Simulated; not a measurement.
Values are calculated unless marked as measured or tabulated.
Pr III, 57 electrons, occupied as [Kr] 4d10 4f3 5s2 5p5 5d1 (not the ground configuration).

Level of theory: Dirac Kohn-Sham, BLYP, spin-unpolarised, spherical densities, finite nucleus; open shells fill j = l - 1/2 first; Fermi nuclear charge, rms radius 4.8919 fm (a radial shooting solver on a logarithmic mesh with Libxc functionals).

Energy parts (hartree):
total: -9241.5953
kinetic: 9939.7993
electron-nucleus: -22518.3882
Hartree: 3554.0198
exchange-correlation: -217.0262

Orbitals (lengths in bohr, moments of r in powers of bohr; r(90%) holds 90 % of the orbital's charge):
| orbital | occ. | eigenvalue (hartree) | r(90%) |
|---|---|---|---|
| 1s1/2 | 2 | -1535.947 | 0.0435 |
| 2s1/2 | 2 | -247.4537 | 0.159 |
| 2p1/2 | 2 | -233.9307 | 0.142 |
| 2p3/2 | 4 | -216.2008 | 0.150 |
| 3s1/2 | 2 | -53.79750 | 0.400 |
| 3p1/2 | 2 | -48.04135 | 0.393 |
| 3p3/2 | 4 | -44.52937 | 0.410 |
| 3d3/2 | 4 | -34.47533 | 0.384 |
| 3d5/2 | 6 | -33.71819 | 0.389 |
| 4s1/2 | 2 | -11.12207 | 0.895 |
| 4p1/2 | 2 | -8.96859 | 0.932 |
| 4p3/2 | 4 | -8.21225 | 0.973 |
| 4d3/2 | 4 | -4.67570 | 1.09 |
| 4d5/2 | 6 | -4.54310 | 1.10 |
| 4f5/2 | 3 | -0.58906 | 1.95 |
| 4f7/2 | 0 | -0.57599 | 1.97 |
| 5s1/2 | 2 | -1.96613 | 2.15 |
| 5p1/2 | 2 | -1.38522 | 2.45 |
| 5p3/2 | 3 | -1.27827 | 2.57 |
| 5d3/2 | 1 | -0.54068 | 3.90 |
| 5d5/2 | 0 | -0.53133 | 3.96 |

The highest occupied level is 5d3/2 at -14.713 eV. The configuration is held as typed, so some empty levels lie below it. The electron density at the nucleus is 4.17e+05 e/bohr^3. The density falls to 0.001 e/bohr^3 at r = 3.91 bohr.

Timing: the run behind this took 0.21 s on one thread of Arm Neoverse N1. The host was shared with other jobs.
